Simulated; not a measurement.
Reaction (cleavage of the Si–Si bond): `FC1(F)C[SiH]1[SiH3]` + `[SiH3][AlH][SH]` → `[SiH3][AlH][S][SiH3]` + `FC1(F)C[SiH2]1`

Calculated with an electronic-structure code (gas phase, PBE0-D4/def2-TZVP geometries, no zero-point term in ΔE). CCSD(T)/CBS is the MP2 limit (def2-TZVPP, def2-QZVPP) plus CCSD(T) − MP2 in def2-TZVPP, frozen cores. Each species was taken in one conformer, which may not be the lowest.

`FC1(F)C[SiH]1[SiH3]`:

```xyz
12

F    -1.754   -2.057    0.795
C    -0.854   -1.051    0.819
F    -0.026   -1.237    1.872
C    -1.416    0.334    0.674
Si   -0.279   -0.186   -0.747
Si    1.870    0.691   -0.822
H    -1.060    1.060    1.399
H    -2.484    0.382    0.484
H    -0.972   -0.582   -1.995
H     1.886    1.943   -1.623
H     2.808   -0.287   -1.431
H     2.283    0.987    0.573
```

`[SiH3][AlH][SH]`:

Z-matrix (Å, degrees):
```
Si
Al 1 2.447
H 1 1.491 2 110.7
H 1 1.489 2 111.9 3 120.5
H 1 1.491 2 110.9 3 -118.9
S 2 2.185 1 116.7 3 -117.9
H 2 1.585 1 125.6 3 61.9
H 6 1.344 2 94.3 1 179.7
```

`[SiH3][AlH][S][SiH3]`:

Z-matrix (Å, degrees):
```
Si
Al 1 2.453
H 1 1.490 2 111.9
H 1 1.490 2 110.9 3 120.6
H 1 1.491 2 110.6 3 -120.0
S 2 2.186 1 121.0 3 41.7
H 2 1.583 1 124.8 3 -138.7
Si 6 2.137 2 100.5 1 0.5
H 8 1.483 6 107.1 2 161.0
H 8 1.486 6 111.1 2 41.7
H 8 1.485 6 111.2 2 -79.5
```

`FC1(F)C[SiH2]1`:

```xyz
9

F    -0.701    1.808   -0.565
C    -0.720    0.492   -0.261
F    -2.002    0.067   -0.252
C     0.104    0.092    0.942
Si    0.703   -0.647   -0.677
H     0.674    0.896    1.397
H    -0.406   -0.547    1.657
H     0.430   -2.074   -0.942
H     1.919   -0.086   -1.299
```

```tsv
species	CCSD(T)/CBS(def2) energy (Eh)
`FC1(F)C[SiH]1[SiH3]`	-857.39202
`[SiH3][AlH][SH]`	-931.90162
`[SiH3][AlH][S][SiH3]`	-1222.20542
`FC1(F)C[SiH2]1`	-567.10722
```

Q: Work out ΔE.

A: ΔE = (-1222.20542) + (-567.10722) − (-857.39202) − (-931.90162) = -0.01900 Eh = -11.9 kcal/mol.

Largest T1 diagnostic among the species: 0.014.

The D4 term adds −1.4 kcal/mol with B3LYP and −0.7 kcal/mol with PBE0; it sums over pairs of atoms, weighted by their polarisabilities, and B3LYP, whose exchange is more repulsive, gets the larger term. From PBE to PBE0 (25 % exact exchange), in def2-TZVPP and without D4, ΔE moves by −1.4 kcal/mol.

B3LYP here is the variant with VWN-RPA as its local correlation; programs differ in this.

Wall-clock times of runs on species here (8 to 12 atoms): PBE0-D4/def2-TZVPP single point (4 runs), 2.2 to 4.2 s each on 2 to 4 threads, plus one NVIDIA H100 GPU for one of the runs; MP2/def2-QZVPP single point (4 runs), 4.1 to 30 s each on 2 to 4 threads, plus one NVIDIA H100 GPU for one of the runs; PBE0-D4/def2-TZVP relaxation (4 runs), 15 to 65 s each on 2 to 4 threads, plus one NVIDIA H100 GPU for one of the runs; CCSD(T)/def2-TZVPP single point (4 runs), 4.5 s to 3.2 min each on 2 to 4 threads, plus one NVIDIA H100 GPU for one of the runs; PBE0-D4/def2-TZVP vibrational analysis (3 runs), 68 s to 3.2 min each on 2 to 4 threads. They ran on AMD EPYC 7R13 or Arm Neoverse V2. The hosts and some GPUs were shared with other jobs. The program was a development build.
